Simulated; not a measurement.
Spin polarisation of the 6d7 shell in neutral meitnerium. Start: [Rn] 5f14 6d(up 3.5, down 3.5) 7s2; electrons of 6d are moved from spin down to spin up, other shells keep equal spins. All-electron calculation, scalar-relativistic Kohn-Sham, PBE, spin-polarised, spherical densities, finite nucleus; Fermi nuclear charge, rms radius of each element as measured or else 0.836 A^(1/3) + 0.57 fm. Program: a radial shooting solver on a logarithmic mesh with Libxc functionals.

moment (Bohr magnetons)  E - E(0) (eV)  e(6d up) (eV)  e(6d down) (eV)  7s down minus up (eV)
0                                0.000         -5.895           -5.895                 0.000
0.75                            -0.074         -6.086           -5.690                  0.300
1.5                             -0.297         -6.264           -5.469                  0.601
2.25                            -0.670         -6.427           -5.233                  0.905
3                               -1.192         -6.576           -4.981                  1.211

At moment 3 the spin-polarisation energy is -1.192 eV and the 6d exchange splitting 1.595 eV, that is 0.532 eV per Bohr magneton; E = -I m^2/4 would give I = 0.530 eV.

Run times: 5 timed runs behind this needed 0.4 s of wall time each, on one thread (processor not recorded).
